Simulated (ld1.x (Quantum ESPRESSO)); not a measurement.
# Transferability test, PAW potential for protactinium

protactinium, PAW, made with ld1.x (Quantum ESPRESSO) 7.5 (PW91, fully relativistic). Core [Xe] 4f14 5d10, reference 5f2 6s2 6p6 6d1 7s2 7p0. Waves: 6s (bound): rcut 2.05, rcutus 2.55 bohr; 7s (bound): rcut 2.05, rcutus 2.55 bohr; 6p (bound): rcut 2.14, rcutus 2.26 bohr; 7p (bound, empty): rcut 2.14, rcutus 2.26 bohr; 6d (bound): rcut 2.45, rcutus 3.25 bohr; 6d channel at 0.4 Ry: rcut 2.45, rcutus 3.25 bohr; 5f (bound): rcut 1.75, rcutus 1.90 bohr; 5f channel at 0.85 Ry: rcut 1.75, rcutus 1.90 bohr. Local part: all-electron potential smoothed inside 2.55 bohr (lloc = -2). Core correction: Bessel-smoothed model core, default radius (core density twice the valence density). Augmentation charge: PSQ, inside the norm-conserving radii.

Open shells are filled in proportion to 2j + 1 (rel_dist='average').

Energies are relative to the spin-unpolarised reference configuration 5f2 6s2 6p6 6d1 7s2 7p0; without spin polarisation the order of configurations can differ from experiment. Not all tests gave a result: test run stopped at test 4 of 7 (negative rho).

```json
{"valence configuration": "5f2 6s2 6p6 6d1 7s1 7p0", "charge": "+1", "ΔE all-electron (eV)": "6.643", "error AE − PS (meV)": "+1.3"}
{"valence configuration": "5f2 6s2 6p6 6d1 7s0 7p0", "charge": "+2", "ΔE all-electron (eV)": "18.501", "error AE − PS (meV)": "+3.4"}
{"valence configuration": "5f2 6s2 6p6 6d0 7s0 7p0", "charge": "+3", "ΔE all-electron (eV)": "36.420", "error AE − PS (meV)": "+5.5"}
```

Levels in the configuration 5f2 6s2 6p6 6d1 7s1 7p0:

```json
{"level": "5f j=5/2", "all-electron (eV)": "-8.589", "pseudo (eV)": "-8.620"}
{"level": "5f j=7/2", "all-electron (eV)": "-7.881", "pseudo (eV)": "-7.910"}
{"level": "6s j=1/2", "all-electron (eV)": "-51.447", "pseudo (eV)": "-51.460"}
{"level": "6p j=1/2", "all-electron (eV)": "-34.511", "pseudo (eV)": "-34.514"}
{"level": "6p j=3/2", "all-electron (eV)": "-26.330", "pseudo (eV)": "-26.331"}
{"level": "6d j=3/2", "all-electron (eV)": "-8.191", "pseudo (eV)": "-8.186"}
{"level": "6d j=5/2", "all-electron (eV)": "-7.639", "pseudo (eV)": "-7.638"}
{"level": "7s j=1/2", "all-electron (eV)": "-9.168", "pseudo (eV)": "-9.165"}
```

The ghost test of this file was not conclusive.

The calculation behind this needed 3.8 s (wall time) on one thread (processor not recorded).
